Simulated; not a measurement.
Consider the ligand exchange at a Zn–C bond: `[SiH3]O[CH2][ZnH]` + `[SH][GaH2]` → `[ZnH][S][GaH2]` + `CO[SiH3]`.

Isolated molecules relaxed with PBE0-D4/def2-TZVP; ΔE leaves out vibrations. CCSD(T)/CBS adds triple-zeta CCSD(T) − MP2 to the extrapolated MP2 energy (def2 sets, frozen cores). Functionals use def2-TZVPP. B3LYP here is the variant with VWN-RPA as its local correlation; programs differ in this. HSE06 is defined as in plane-wave codes. For Ga outer-core shells are correlated without core-valence functions, which leaves a few kJ/mol of doubt a bond. Scalar relativity is left out up to krypton. One conformer a species, not always the lowest.

`[SiH3]O[CH2][ZnH]`:

```xyz
10

Si    1.541   -0.126    0.885
O     0.302    0.541    0.035
C    -0.804   -0.280   -0.370
Zn   -2.053    0.871   -1.362
H     2.515    0.959    1.152
H     2.188   -1.220    0.106
H     1.050   -0.706    2.168
H    -1.283   -0.729    0.511
H    -0.448   -1.114   -0.990
H    -3.008    1.803   -2.134
```

`[SH][GaH2]`:

```xyz
5

S    -1.028   -1.196   -0.252
Ga    0.097    0.641    0.189
H     0.052   -1.913   -0.604
H    -0.766    1.848    0.669
H     1.645    0.619   -0.002
```

`[ZnH][S][GaH2]`:

```xyz
6

Zn    0.403   -1.157   -1.396
S    -0.576   -1.391    0.528
Ga   -0.354    0.721    1.084
H     1.090   -1.016   -2.756
H     0.357    1.686    0.069
H    -0.919    1.158    2.471
```

`CO[SiH3]`:

Z-matrix (Å, degrees):
```
C
O 1 1.408
H 1 1.091 2 108.3
H 1 1.096 2 111.5 3 119.2
H 1 1.096 2 111.5 3 -119.2
Si 2 1.642 1 122.4 3 -179.7
H 6 1.481 2 106.5 1 179.8
H 6 1.490 2 110.9 1 59.7
H 6 1.490 2 110.9 1 -60.1
```

```tsv
level	ΔE (kJ/mol)	difference from CCSD(T)/CBS
LDA (SPW92)	-133.1	13.2
PBE-D4	-134.7	11.6
revPBE-D4	-131.8	14.5
BLYP-D4	-129.8	16.5
r2SCAN-D4	-144.3	2.0
B97M-V	-143.9	2.4
PBE0-D4	-143.4	2.9
B3LYP-D4	-138.0	8.3
r2SCAN0-D4	-149.8	-3.5
HSE06-D4	-143.7	2.6
BHLYP-D4	-149.7	-3.4
CAM-B3LYP-D4	-137.2	9.1
ωB97X-V	-140.1	6.2
ωB97M-V	-139.1	7.2
B2PLYP	-140.6	5.7
PBE-QIDH	-148.3	-2.0
PBE	-134.3	12.0
BLYP	-129.4	16.9
r2SCAN	-144.4	1.9
PBE0	-143.1	3.2
B3LYP	-137.2	9.1
r2SCAN0	-149.8	-3.5
BHLYP	-147.1	-0.8
CAM-B3LYP	-136.8	9.5
LC-ωPBE	-139.3	7.0
HF/def2-SVP	-161.1	-14.8
MP2/def2-SVP	-145.0	1.3
CCSD/def2-SVP	-142.5	3.8
CCSD(T)/def2-SVP	-141.6	4.7
HF/def2-TZVPP	-160.9	-14.6
MP2/def2-TZVPP	-142.8	3.5
SCS-MP2/def2-TZVPP	-141.6	4.7
CCSD/def2-TZVPP	-140.6	5.7
CCSD(T)/def2-TZVPP	-139.5	6.8
HF/def2-QZVPP	-161.5	-15.2
MP2/def2-QZVPP	-146.8	-0.5
SCS-MP2/def2-QZVPP	-145.5	0.8
HF/CBS(def2)	-161.6	-15.3
MP2/CBS(def2)	-149.5	-3.2
CCSD/CBS(def2)	-147.3	-1.0
CCSD(T)/CBS	-146.3	0
```

Problem. What do rigid-rotor, harmonic-oscillator terms from PBE0-D4/def2-TZVP frequencies (298.15 K, 1 bar) make of the CCSD(T)/CBS value? (Estimate.)

Solution. The calculation gave: ΔZPE = +10.2 kJ/mol, ΔH = -135.8 kJ/mol, ΔS = 5 J/(mol·K), ΔG = -137.2 kJ/mol. Modes under 50 cm⁻¹ make the entropy rough.

Largest T1 diagnostic among the species: 0.015.

From BLYP to BHLYP (50 % exact exchange), in def2-TZVPP and without D4, ΔE moves by −17.7 kJ/mol. In def2-TZVPP, CCSD(T) changes the Hartree–Fock value by +21.4 kJ/mol (the triples alone add +1.1 kJ/mol) and MP2 by +18.1 kJ/mol.

Wall times of runs on species here (5 to 10 atoms): CCSD(T)/def2-SVP single point (2 runs), 0.85 to 1.6 s each on 2 threads; LC-wPBE/def2-TZVPP single point (2 runs), 1.2 to 2.8 s each on 4 threads; HSE06-D4/def2-TZVPP single point (2 runs), 1.6 to 2.8 s each on 2 threads; r2SCAN0-D4/def2-TZVPP single point (4 runs), 2.4 to 6 s each on 2 to 4 threads; wB97M-V/def2-TZVPP single point (4 runs), 4.5 to 11 s each on 2 to 4 threads; PBE0-D4/def2-TZVP vibrational analysis (4 runs), 30 s to 2.2 min each on 2 to 4 threads. They ran on Arm Neoverse V2 or Intel Xeon 6975P-C (where recorded). Some hosts were shared with other jobs. The program was a development build.
